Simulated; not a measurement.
Basis sets compared for Ti₄C₄. Total charge 0; singlet. Geometry PBE0-D4/def2-SVP. The program on 4 threads of Arm Neoverse V1 on a shared host; times are rough, and most runs start from earlier orbitals.

```tsv
atom	x (Å)	y (Å)	z (Å)
Ti1	1.363	-0.755	1.753
Ti2	-0.472	0.839	0.926
Ti3	-0.800	-1.378	-0.526
Ti4	0.589	0.950	-1.348
C5	-2.042	-0.054	-0.031
C6	-1.248	0.570	-1.001
C7	0.986	-0.684	-0.154
C8	1.625	0.513	0.381
```

The restricted singlet is unstable towards broken spin symmetry in Hartree–Fock (as tested in another run); at PBE-D4/def2-SVP, PBE-D4/def2-TZVP, PBE0-D4/def2-SVP, PBE0-D4/def2-TZVP this wasn't settled. At PBE0-D4/def2-TZVP a triplet of charge 0 lies 0.38 eV below the restricted singlet, each at its own geometry. The structure comes from a short search, and lower isomers may exist.

```json
{"level": "PBE-D4/def2-SVP", "functions": "180", "energy (Eh)": "-3548.5386", "HOMO (eV)": "-2.86", "LUMO (eV)": "-2.47", "wall time": "6 s"}
{"level": "PBE0-D4/def2-SVP", "functions": "180", "energy (Eh)": "-3548.5105", "HOMO (eV)": "-3.57", "LUMO (eV)": "-1.68", "wall time": "14 s"}
```

**Question.** Estimate the rows for PBE-D4/def2-TZVP, PBE0-D4/def2-TZVP.

**Answer.** 
```csv
level,functions,energy (Eh),HOMO (eV),LUMO (eV),wall time
PBE-D4/def2-TZVP,304,-3549.1495,-3.08,-2.72,12 s
PBE0-D4/def2-TZVP,304,-3549.1180,-3.78,-1.87,36 s
```
